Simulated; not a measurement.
Reactions of C₆H₁₄O, SMILES `CCC(C)(O)CC`.

Gas-phase electronic energies from the program, PBE0-D4/def2-TZVP geometries. CBS: MP2 limit from def2 TZ/QZ plus the TZ coupled-cluster correction, frozen cores. This one scheme is used for every species, atoms too. For atomizations the MP2-based limit and the directly extrapolated one differ by several kJ/mol either way, and by 10 to 25 for some Ge, Se and Sn compounds, so smaller differences from it don't rank the levels. DFT in def2-TZVPP. Open shells (•) are unrestricted, without spin–orbit coupling. Spin–orbit coupling would lower the free atoms: a little for C, O. def2 core potentials past Kr. For Ga, Sn, Ti, Zr outer-core shells are correlated without core-valence functions, so the limit isn't a true one: a few kJ/mol of doubt a bond, and 10 to 20 or more in all where bonds break to atoms. Scalar relativity is left out up to krypton. One conformer a species, not always the lowest.

```tsv
reaction	CCSD(T)/CBS(def2) (eV)
`CCC(C)(O)CC` + H₂ → `CCC(O)CC` + CH₄	-0.56
`CCC(C)(O)CC` + `[NH2][GaH2]` → `CC[NH][GaH2]` + `CCC(C)O`	0.45
`CCC(C)(O)CC` → 6 C• + 14 H• + O•	86.51
`CCC(C)(O)CC` + `[NH2][Zr]([Cl])([Cl])[Cl]` → `C[NH][Zr]([Cl])([Cl])[Cl]` + `CCC(C)(C)O`	0.31
`CCC(C)(O)CC` + CH₄ → `CCC(C)(C)O` + `CC`	0.09
`CCC(C)(O)CC` + `[OH][Ti]([F])([F])[F]` → `CC[O][Ti]([F])([F])[F]` + `CCC(C)O`	?
`CCC(C)(O)CC` + `[OH][SnH3]` → `CC[O][SnH3]` + `CCC(C)O`	0.57
`CCC(C)(O)CC` + H₂ → `CCC(C)CC` + H₂O	-0.82
`CCC(C)(O)CC` + CH₄ → `CCC(C)(C)CC` + H₂O	?
`CCC(C)(O)CC` + `NC[SiH2]O` → `CO[SiH2]CN` + `CCC(C)(C)O`	?
```

(1) Fill in the missing values. (Best estimate.)

Largest T1 diagnostic: 0.023, for `[OH][Ti]([F])([F])[F]`.

Answers

(1) The program gave: `CCC(C)(O)CC` + `[OH][Ti]([F])([F])[F]` → `CC[O][Ti]([F])([F])[F]` + `CCC(C)O`: +0.35 eV; `CCC(C)(O)CC` + CH₄ → `CCC(C)(C)CC` + H₂O: -0.22 eV; `CCC(C)(O)CC` + `NC[SiH2]O` → `CO[SiH2]CN` + `CCC(C)(C)O`: +0.61 eV.

Wall-clock times of runs on species here (2 to 23 atoms): PBE0-D4/def2-TZVPP single point (20 runs), 0.05 to 17 s each on 2 to 4 threads, plus one NVIDIA H100 GPU for 7 of the runs; PBE0-D4/def2-TZVP vibrational analysis (14 runs), 0.15 s to 5.7 min each on 2 to 4 threads, plus one NVIDIA H100 GPU for 2 of the runs. They ran on various AMD EPYC, Arm Neoverse and Intel Xeon processors (where recorded). Some hosts and some GPUs were shared with other jobs. The program was a development build.
